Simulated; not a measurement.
Ho2+, configuration [Kr] 4d10 4f11 5s1.5 5p6 6p0.5 (fractional occupations, a model configuration). Method: Dirac Kohn-Sham, SOGGA, spin-unpolarised, spherical densities, point nucleus; open shells are shared between the two j in proportion to 2j + 1; computed with a radial shooting solver on a logarithmic mesh with Libxc functionals.

Unscreened Slater integrals over Kohn-Sham orbitals (eV). Large and small components are both included.

integral           value
F0(6p3/2,6p3/2)   5.9010
F2(6p3/2,6p3/2)   3.2419
F0(6p3/2,6p1/2)   6.0480
G2(6p3/2,6p1/2)   3.2847
F0(6p3/2,4f7/2)   7.7701
F2(6p3/2,4f7/2)  0.99953
G2(6p3/2,4f7/2)  0.27694
G4(6p3/2,4f7/2)  0.24829
F0(6p3/2,4f5/2)   7.7779
F2(6p3/2,4f5/2)  0.98053
G2(6p3/2,4f5/2)  0.27019
G4(6p3/2,4f5/2)  0.24233
F0(6p1/2,6p1/2)   6.2127
F0(6p1/2,4f7/2)   8.1563
G4(6p1/2,4f7/2)  0.27424
F0(6p1/2,4f5/2)   8.1649
G2(6p1/2,4f5/2)  0.29863
F0(4f7/2,4f7/2)   30.718
F2(4f7/2,4f7/2)   14.191
F4(4f7/2,4f7/2)   8.8256
F6(4f7/2,4f7/2)   6.3279
F0(4f7/2,4f5/2)   30.991
F2(4f7/2,4f5/2)   14.333
F4(4f7/2,4f5/2)   8.9176
G2(4f7/2,4f5/2)   14.297
G4(4f7/2,4f5/2)   8.8964
G6(4f7/2,4f5/2)   6.3799
F0(4f5/2,4f5/2)   31.269
F2(4f5/2,4f5/2)   14.481
F4(4f5/2,4f5/2)   9.0134

The calculation behind this needed 0.22 s of wall time on one thread (processor not recorded).
